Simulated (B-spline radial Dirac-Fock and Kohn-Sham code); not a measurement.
Auger decay of the M4 hole in No⁺

System: the No⁺ ion in the configuration [Rn] 5f14 6d1 (not the ground configuration).

The computed values come from a radial atomic solver: independent-particle rates on relativistic LDA orbitals of the hole state (multipoles up to L = 3, Coulomb Auger matrix elements, transition energies from Dirac-Fock). Kinetic energies are configuration averages from the vacuum level; the two-hole energies are estimated from single-hole states.

```
transition  kinetic energy (eV)  width (meV)  share (%)
   M4-M5O4                87.73          212        4.4
   M4-M5O6                253.0          240        5.0
   M4-N3N4               2362.2          201        4.2
   M4-N4N4               2686.4          191        4.0
   M4-N4N5               2760.2          367        7.7
   M4-N4N6               3191.7          241        5.0
   M4-N4N7               3208.1          279        5.8
   M4-N5N6               3262.6          295        6.2
   M4-N6N6               3690.8          293        6.1
   M4-N6N7               3709.7          831       17.4
```

The listed channels hold 66 % of the non-radiative rate. Summed by principal shells, of 4.78 eV in all: MNN 68.1 %, MNO 19.0 %, MMO 10.6 %, MOO 1.3 %, MNP 0.6 %, MMP 0.2 %.
